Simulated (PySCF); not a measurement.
# Unknowns

Method: structure optimised with GFN2-xTB, shieldings: GIAO PBE0/pcSseg-1, in PySCF 2.14.0 with density-fitted response routines (one averaged value for each set of equivalent atoms, a single conformation, non-relativistic Hamiltonian, no solvent).

Referencing at the same level of theory: ¹H, ¹³C against TMS. Splittings of carbon signals by F and P are missing where no couplings were computed. Where no couplings were computed, multiplicities follow the n + 1 count of equivalent neighbours, and m marks all less simple cases (inequivalent or close neighbours, rings, F or P nearby). Shifts are as computed. Against solution values, carbons near 30 ppm lie about +3 ppm off and those near 130 ppm about +5 ppm. Of 1211 compounds with measured shifts, 218 miss one by over three times the rms of a fit or turn the order of signals round; such compounds aren't used in these exercises. OH and NH positions are gas-phase values without hydrogen bonding to other molecules.

(1) C₄H₂F₃O₂P. ¹H NMR (500 MHz, computed): δ 3.39 (br s, 1H), 2.53 (m, 1H). ¹³C{¹H} NMR (computed): δ 170.5 (C), 137.1 (C), 99.9 (CH), 78.7 (C). Identify the compound.

(2) C₉H₈. ¹H NMR (500 MHz, computed): δ 7.74 (d, 2H), 7.57 (m, 2H), 7.51 (m, 1H), 2.28 (s, 3H). ¹³C{¹H} NMR (computed): δ 138.6 (CH), 133.6 (CH), 132.6 (CH), 129.0 (C), 96.0 (C), 87.5 (C), 5.8 (CH3). Give a structure.

(3) C₃H₁₆Si₄. ¹H NMR (400 MHz, computed): δ 3.54 (s, 9H), 1.20 (m, 1H), 1.17 (m, 6H). ¹³C{¹H} NMR (computed): δ 25.3 (CH3), 20.3 (CH). Give a structure.

## Answers

(1) SMILES C#C[P@@](=O)(O)C(F)=C(F)F. 4 carbon signals for 4 carbons: no two carbons are equivalent. Carbon types of the structure: 3 × C, 1 × CH, leaving 1 H on heteroatoms. δC 170.5, 137.1: fully substituted alkene carbon. δC 99.9: terminal alkyne carbon; sp carbons lie upfield of alkene carbons because the cylindrical π system leaves one tensor component strongly shielded. δC 78.7: alkyne carbon; sp carbons lie upfield of alkene carbons because the cylindrical π system leaves one tensor component strongly shielded. δH 2.53: hydrogen on a terminal alkyne carbon; it lies on the axis of the triple bond, in its shielding cone.

The data come from this structure; uniqueness wasn't tested.

(2) `CC#Cc1ccccc1`. Rings plus π bonds: 6 (1 ring in the answer). 7 carbon signals for 9 carbons: some carbons are equivalent by symmetry or fast rotation. Carbon types of the structure: 3 × C, 5 × CH, 1 × CH3, which accounts for all hydrogens. δC 138.6, 133.6, 132.6: aromatic CH; the aromatic region. δC 129.0: substituted aromatic carbon. δC 96.0, 87.5: alkyne carbon; the triple bond shields along its axis, which puts it between sp3 and sp2 carbons. δH 7.74, 7.57, 7.51: hydrogen on an aromatic CH; aromatic region.

The data come from this structure; uniqueness wasn't tested.

(3) `InChI=1S/C3H16Si4/c1-3(2)7(4,5)6/h3H,1-2,4-6H3`. Rings plus π bonds: 0. 2 carbon signals for 3 carbons: some carbons are equivalent by symmetry or fast rotation. Carbon types of the structure: 1 × CH, 2 × CH3, leaving 9 H on heteroatoms. δC 25.3: methyl carbon; saturated and bonded to C and H only. δC 20.3: sp3 CH bonded to Si. δH 3.54: hydrogen on a silicon bonded to Si. δH 1.20: hydrogen on an sp3 CH bonded to Si.

The shifts were computed for this structure.

Timing: 3 timed runs behind this (PBE0/pcSseg-1 NMR shielding; inputs of 12 to 23 atoms) took 22 to 46 s of wall time each, on one thread of Arm Neoverse V1 or Arm Neoverse V2 (where recorded). Some hosts were shared, so the times are rough.
